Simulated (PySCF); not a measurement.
Method: PySCF, delta-SCF UKS SCAN, pcX-2 on the ionised atom, pcseg-1 elsewhere, spin-free X2C. Geometries: PBE0-D3(BJ)/def2-SVP; isolated species, one conformer each. Values against the vacuum level.

(1) Order these sites by rising C 1s binding energy.
A. C5 in `[Cl:1][CH2:2][GeH:3]1[O:4][CH2:5][CH2:6][O:7]1`
B. C2 in `[F:1][C@@H:2]1[CH2:3][SiH2:4][NH:5][Si@@H:6]1[F:7]`
C. C1 in `[CH2:1]=[CH:2][O-:3]`

(2) Rank by computed O 1s binding energy, lowest first.
A. Oxygen in `Cl[CH2][GeH]1[O]CC[O]1`
B. Oxygen in `C=C[O-]`
C. O5 in `[OH:1][B:2]([OH:3])[B:4]1[O:5][CH2:6][CH2:7][O:8]1`

## Answers

(1) C (283.17 eV), A (292.26 eV), B (292.57 eV).

The highest is bonded to F, C, H and Si, the lowest to C (double bond) and 2 H in a species of charge -1; the range is 9.40 eV.

(2) B (529.79 eV), A (537.70 eV), C (538.72 eV).

From the lowest up, the atoms are bonded to: C in a species of charge -1 (529.79); C and Ge (537.70); C and B (538.72).

The basis sets have no added diffuse functions, a weakness for anions.

Time and hardware: 4 timed runs behind this (inputs of 6 to 14 atoms) took 7 to 76 s of wall time each, on one thread of AMD EPYC 9R45 or Arm Neoverse V1 (where recorded). Some hosts were shared with other jobs, which can slow a run.
